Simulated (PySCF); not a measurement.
# A parent and its derivatives

Method used: TDDFT wB97X-D/def2-SVPD, vertical, gas phase, core orbitals frozen in the response in PySCF 2.14.0, density-fitted response routines. Geometries: GFN2-xTB; one conformer of each isolated species. Triplets are in the Tamm–Dancoff approximation.

Parent: `CC(=O)c1cocp1`, with lowest singlet excitation energy 4.05 eV, HOMO–LUMO gap 9.23 eV, lowest triplet energy 3.36 eV, S1–T1 gap 0.69 eV. Its spectrum: 306 nm (f 0.000); 237 nm (f 0.043); 226 nm (f 0.023); 208 nm (f 0.012); 207 nm (f 0.236).

Shifts from the parent:

| change | SMILES | Δ S1 (eV) | Δ gap (eV) | Δ T1 (eV) | Δ S1−T1 (eV) |
| --- | --- | --- | --- | --- | --- |
| COCH3 replaced by OCH3 | COc1cocp1 | +0.95 | -0.09 | -0.05 | +1.00 |
| H replaced by CH3 | CC(=O)c1pcoc1C | +0.07 | -0.18 | -0.08 | +0.15 |
| H replaced by F | CC(=O)c1pcoc1F | +0.17 | -0.01 | -0.10 | +0.27 |
| H replaced by CN | CC(=O)c1pcoc1C#N | -0.25 | -0.73 | -0.17 | -0.08 |
| COCH3 replaced by C2H5 | CCc1cocp1 | +1.39 | +0.26 | 0.00 | +1.39 |
| COCH3 replaced by NMe2 | CN(C)c1cocp1 | +0.43 | -0.70 | -0.06 | +0.49 |
| COCH3 replaced by F | Fc1cocp1 | +1.39 | +0.32 | +0.04 | +1.36 |

Task: Predict the same shifts for this change: COCH3 replaced by COOCH3 (`COC(=O)c1cocp1`).

Result: Δ lowest singlet excitation energy +1.25 eV, Δ HOMO–LUMO gap +0.23 eV, Δ lowest triplet energy +0.02 eV, Δ S1–T1 gap +1.23 eV. Spectrum: 5.30 eV (f 0.000); 5.39 eV (f 0.039); 5.55 eV (f 0.040); 6.05 eV (f 0.015); 6.20 eV (f 0.207). S1 falls most with H replaced by CN (-0.25 eV), and it rises most with COCH3 replaced by C2H5 and COCH3 replaced by F (+1.39 eV). S1 is simply the lowest singlet of each species and needn't be the same kind of state throughout. Over these 8 changes the shifts of S1 and of the HOMO–LUMO gap correlate with r = 0.79.

Lowest levels of each derivative:
- `COC(=O)c1cocp1`: 5.30 eV (f 0.000); 5.39 eV (f 0.039); 5.55 eV (f 0.040)
- `COc1cocp1`: 5.00 eV (f 0.060); 5.70 eV (f 0.061); 6.04 eV (f 0.009)
- `CC(=O)c1pcoc1C`: 4.11 eV (f 0.000); 5.12 eV (f 0.089); 5.39 eV (f 0.025)
- `CC(=O)c1pcoc1F`: 4.21 eV (f 0.001); 5.26 eV (f 0.065); 5.54 eV (f 0.032)
- `CC(=O)c1pcoc1C#N`: 3.80 eV (f 0.000); 4.62 eV (f 0.139); 5.36 eV (f 0.027)
- `CCc1cocp1`: 5.44 eV (f 0.083); 5.86 eV (f 0.027); 5.98 eV (f 0.014)
- `CN(C)c1cocp1`: 4.47 eV (f 0.048); 5.51 eV (f 0.025); 5.74 eV (f 0.088)
- `Fc1cocp1`: 5.44 eV (f 0.069); 5.91 eV (f 0.052); 6.22 eV (f 0.015)

Run times: 9 timed runs behind this (TDDFT wB97X-D/def2-SVPD; inputs of 8 to 16 atoms) needed 15 s to 2.7 min of wall time each (median 51 s), on one thread of various Arm Neoverse processors (where recorded). Some hosts were shared with other jobs, which can slow a run.
